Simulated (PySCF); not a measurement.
U⁹⁰⁺: ionisation energy

U⁹⁰⁺ 1s2 (1S) → U⁹¹⁺ 1s1 (2S), as a difference of total energies. Computed with PySCF 2.14 in an uncontracted even-tempered set (16 s from 330 bohr⁻², ratio 2.2; 7 p from 500 bohr⁻², ratio 2.4; 4 d from 1500 bohr⁻², ratio 2.4; 3 f from 2300 bohr⁻², ratio 2.4; 3 g from 3400 bohr⁻², ratio 2.4), with scalar relativity by spin-free X2C-1e. Correlated levels: nothing frozen; virtual orbitals above 40 to 60 times the deepest correlated orbital energy dropped. The calculations carry no spin-orbit coupling.

```json
{"method": "UHF", "ionisation energy (eV)": "129979.6", "difference from reference (eV)": "+409.7"}
{"method": "LDA", "ionisation energy (eV)": "129860.5", "difference from reference (eV)": "+290.6"}
{"method": "PBE", "ionisation energy (eV)": "130008.6", "difference from reference (eV)": "+438.7"}
{"method": "PBE0", "ionisation energy (eV)": "130001.5", "difference from reference (eV)": "+431.6"}
{"method": "r2SCAN", "ionisation energy (eV)": "130005.4", "difference from reference (eV)": "+435.5"}
{"method": "TPSS", "ionisation energy (eV)": "130008.2", "difference from reference (eV)": "+438.3"}
{"method": "MP2 (all electrons)", "ionisation energy (eV)": "129982.3", "difference from reference (eV)": "+412.4"}
{"method": "SCS-MP2 (all electrons)", "ionisation energy (eV)": "129982.8", "difference from reference (eV)": "+412.9"}
```

Reference: 129569.9 ± 0.7 eV (theoretical estimate listed by NIST; NIST Atomic Spectra Database, ionization energies).

For this ion Breit and QED terms and the two-electron picture change, all absent here, outweigh the differences among the correlated methods.
